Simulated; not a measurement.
Results of a calculation; reference values are marked as such.
All-electron atom: Sg4+ in [Hg] 5f14 6p5.75 6d2 7d0.25 (fractional occupations, a model configuration).

Code: a radial shooting solver on a logarithmic mesh with Libxc functionals. Model: scalar-relativistic Kohn-Sham, r2SCAN, spin-polarised, spherical densities, finite nucleus; open shells are filled with parallel spins first (spin-orbit coupling, left out, can overturn this in heavy ions); meta-GGA in the generalised Kohn-Sham scheme; Fermi nuclear charge, rms radius 5.97 fm (estimated from 0.836 A^(1/3) + 0.57 fm).

Energy parts (eV):
total: -1100857.36
kinetic: 1394786.21
electron-nucleus: -2873859.33
Hartree: 394888.76
exchange-correlation: -16673.00

Orbitals (lengths in bohr, moments of r in powers of bohr; r(90%) holds 90 % of the orbital's charge):
\begin{tabular}{lrrrr}
orbital & occ. & eigenvalue (eV) & r(90%) & <1/r> \\ \hline
1s up & 1 & -165914.0 & 0.0205 & 163.2 \\
1s down & 1 & -165914.0 & 0.0205 & 163.2 \\
2s up & 1 & -32964.18 & 0.0718 & 38.59 \\
2s down & 1 & -32964.08 & 0.0718 & 38.59 \\
2p up & 3 & -25699.65 & 0.0734 & 29.10 \\
2p down & 3 & -25699.55 & 0.0734 & 29.10 \\
3s up & 1 & -8740.120 & 0.174 & 13.95 \\
3s down & 1 & -8740.111 & 0.174 & 13.95 \\
3p up & 3 & -6779.308 & 0.189 & 11.36 \\
3p down & 3 & -6779.296 & 0.189 & 11.36 \\
3d up & 5 & -5441.392 & 0.179 & 10.31 \\
3d down & 5 & -5441.337 & 0.179 & 10.31 \\
4s up & 1 & -2451.967 & 0.361 & 6.107 \\
4s down & 1 & -2451.897 & 0.361 & 6.107 \\
4p up & 3 & -1814.389 & 0.402 & 5.123 \\
4p down & 3 & -1814.337 & 0.402 & 5.123 \\
4d up & 5 & -1302.111 & 0.425 & 4.600 \\
4d down & 5 & -1302.041 & 0.425 & 4.600 \\
4f up & 7 & -805.4885 & 0.421 & 4.249 \\
4f down & 7 & -805.4170 & 0.421 & 4.249 \\
5s up & 1 & -628.3800 & 0.714 & 2.846 \\
5s down & 1 & -628.1494 & 0.714 & 2.846 \\
5p up & 3 & -421.5881 & 0.822 & 2.381 \\
5p down & 3 & -421.4191 & 0.822 & 2.380 \\
5d up & 5 & -240.2845 & 0.957 & 2.020 \\
5d down & 5 & -240.1465 & 0.957 & 2.020 \\
6s up & 1 & -135.5604 & 1.53 & 1.243 \\
6s down & 1 & -134.6607 & 1.52 & 1.252 \\
6p up & 3 & -84.2721 & 1.92 & 0.9649 \\
6p down & 2.75 & -82.4364 & 1.90 & 0.9768 \\
5f up & 7 & -73.5967 & 1.32 & 1.527 \\
5f down & 7 & -73.1608 & 1.31 & 1.535 \\
6d up & 2 & -42.5073 & 2.70 & 0.6843 \\
6d down & 0 & -39.8191 & 2.70 & 0.6907 \\
7d up & 0.25 & -18.8588 & 5.90 & 0.3011 \\
\end{tabular}

The highest occupied level is 7d up at -18.859 eV. The configuration is held as typed, so some empty levels lie below it. The electron density at the nucleus is 2.34e+07 e/bohr^3 (large components only). The density falls to 0.001 e/bohr^3 at r = 3.54 bohr. Spin moment in Bohr magnetons: 2.5.

Cost: the calculation behind this took 0.41 s of wall time on one thread (processor not recorded).
